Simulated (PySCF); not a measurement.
Two species compared at the same levels of theory.

First species: C5H7NOSe.
InChI=1S/C5H7NOSe/c1-4-5(2-7)8-3-6-4/h3,7H,2H2,1H3

Second species: Mo(N2)(CO)5, C5MoN2O5 (singlet state).
Bonds: Mo1–N2, Mo1–C4, Mo1–C6, Mo1–C8, Mo1–C10, Mo1–C12, N2–N3, C4–O5, C6–O7, C8–O9, C10–O11, C12–O13.

Levels: CAM-B3LYP/def2-SVPD for dipole moment, HOMO energy, LUMO energy, HOMO–LUMO gap and static isotropic polarisability; TDDFT CAM-B3LYP/def2-SVPD for lowest singlet excitation; PBE0-D3(BJ)/def2-SVP for rotational constant A and rotational constant C. Geometries: PBE0-D3(BJ)/def2-SVP. Each species is one conformer at its optimised geometry, gas phase (atoms past krypton carry core potentials, spin–orbit coupling is left out). Electronic properties by PySCF.

The conformers computed, where there is a choice (atom-mapped SMILES and torsion angles):
- `[CH3:1][c:2]1[n:3][cH:4][se:5][c:6]1[CH2:7][OH:8]`: Se5–C6–C7–O8 -125°, H–O8–C7–C6 48°

(1) Which has the higher HOMO–LUMO gap?

(2) Which of the two has the higher static isotropic polarisability, and by how much?

(3) Which of the two has the higher LUMO energy, and by how much?

(4) Which has the higher rotational constant C?

(5) Which has the higher rotational constant A?

(6) Which has the higher dipole moment?

(7) Which of the two has the higher S1 energy, and by how much?

Results:

(1) The first: 8.06 eV against 6.97 eV, a difference of 1.09 eV.

(2) The second: 142.9 au against 94.1 au, a difference of 48.8 au.

(3) The first: -0.06 eV against -1.12 eV, a difference of 1.06 eV.

(4) The first: 0.822 GHz against 0.592 GHz, a difference of 0.230 GHz.

(5) The first: 2.127 GHz against 0.599 GHz, a difference of 1.528 GHz.

(6) The first: 1.69 D against 1.63 D, a difference of 0.06 D.

(7) The first: 5.04 eV against 3.54 eV, a difference of 1.50 eV.

On the first: A dipole of 1.69 D is allowed in C1, and pure rotational transitions are dipole-allowed. The principal polarisabilities are 67.7, 103.1 and 111.5 au; their mean is the isotropic value. Relativistic effects, spin–orbit coupling among them, are left out although an element past zinc is present.

On the second: The dipole equals about 5.4 × 10⁻³⁰ C·m (1 D = 3.33564 × 10⁻³⁰ C·m). A dipole of 1.63 D is allowed in C4v, and pure rotational transitions are dipole-allowed. Atoms past krypton carry effective core potentials; spin–orbit coupling is left out.

Wall-clock times with 13 to 15 atoms in the input: PBE0-D3(BJ)/def2-SVP geometry optimisation (2 runs), 3.4 to 4.7 min each; TDDFT CAM-B3LYP/def2-SVPD (2 runs), 1.7 to 9.2 min each. They ran on one thread of Arm Neoverse V1 (where recorded). Each time covers all that its run computed. Some hosts were shared with other jobs.
